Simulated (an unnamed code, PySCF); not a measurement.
C2H5Cl3Si2 (SMILES [SiH3]/C=C/[Si](Cl)(Cl)Cl), singlet, geometry from GFN2-xTB. Base run: CASSCF(6,6)/STO-3G run with PySCF.

Here is a job for PySCF.
```python
from pyscf import gto, scf, mcscf
import numpy

mol = gto.Mole()
mol.atom = '''
    Si    3.83840613    0.19317781    0.23051303
    C     2.02198057    0.19917825   -0.27931293
    C     0.99866449   -0.07499754    0.52869839
    Si   -0.82167112   -0.06634097    0.04280997
    Cl   -1.03042487    0.52648673   -1.87853335
    Cl   -1.84556345    1.20568107    1.24201341
    Cl   -1.60862681   -1.92202303    0.24737024
    H     4.53228403   -0.82772102   -0.55702933
    H     4.39552556    1.51584264   -0.05926140
    H     3.93273212   -0.10530032    1.65932895
    H     1.80367878    0.44871745   -1.31132555
    H     1.21607653   -0.32480026    1.56099710
'''
mol.basis = 'sto-3g'
mol.verbose = 4
mol.build()

mf = scf.RHF(mol)
mf.kernel()
mc = mcscf.CASSCF(mf, 6, 6)
mc.fix_spin_(ss=0.0)
mc.kernel()
occ = numpy.linalg.eigvalsh(mc.fcisolver.make_rdm1(mc.ci, mc.ncas, mc.nelecas))[::-1]
ss = mc.fcisolver.spin_square(mc.ci, mc.ncas, mc.nelecas)[0]
print('natural occupations', occ.round(4), ' <S^2>', round(ss, 4))
```

Programs used: unnamed code, PySCF; a row that names a program was run with it.

The base run was repeated with changes; each row names its change, and settings that it needs were set with it.

```csv
change,ΔE vs base (kcal/mol),natural occupations,<S^2> of the state,outcome
base,0.000,1.99 1.98 1.88 0.12 0.02 0.01,0.00,converged
"active space = 8 electrons, 6 orbitals",-,-,-,not converged
"active space = 4 electrons, 6 orbitals",[?],[?],0.00,converged
state_average = 2 states,-0.166,-,-,converged
solver = newton,0.000,1.99 1.98 1.88 0.12 0.02 0.01,0.00,converged
conv_tol = 1e-5,0.000,1.99 1.98 1.88 0.12 0.02 0.01,0.00,converged
orbitals = fixed (CASCI),30.83,2.00 2.00 1.95 0.05 0.00 0.00,0.00,converged
fix_spin_ = off,0.000,1.99 1.98 1.88 0.12 0.02 0.01,0.00,converged
"code = unnamed; correction = SC-NEVPT2, all electrons",[?],-,-,converged
"active space = 4 electrons, 5 orbitals",[?],[?],0.00,converged
"active space = 2 electrons, 2 orbitals",16.77,1.88 0.12,0.00,converged
```

### Question
Some entries are withheld; supply them.

### Answer

- active space = 4 electrons, 6 orbitals, ΔE vs base (kcal/mol): 4.00
- active space = 4 electrons, 6 orbitals, natural occupations: 1.98 1.89 0.11 0.02 0.00 0.00
- code = unnamed; correction = SC-NEVPT2, all electrons, ΔE vs base (kcal/mol): -98.8
- active space = 4 electrons, 5 orbitals, ΔE vs base (kcal/mol): 4.89
- active space = 4 electrons, 5 orbitals, natural occupations: 1.98 1.89 0.11 0.02 0.00

Active orbitals are taken around the Fermi level unless the row says otherwise; CASSCF can end in different local minima, and two programs can end on different orbitals. State-averaged rows give the lowest state.
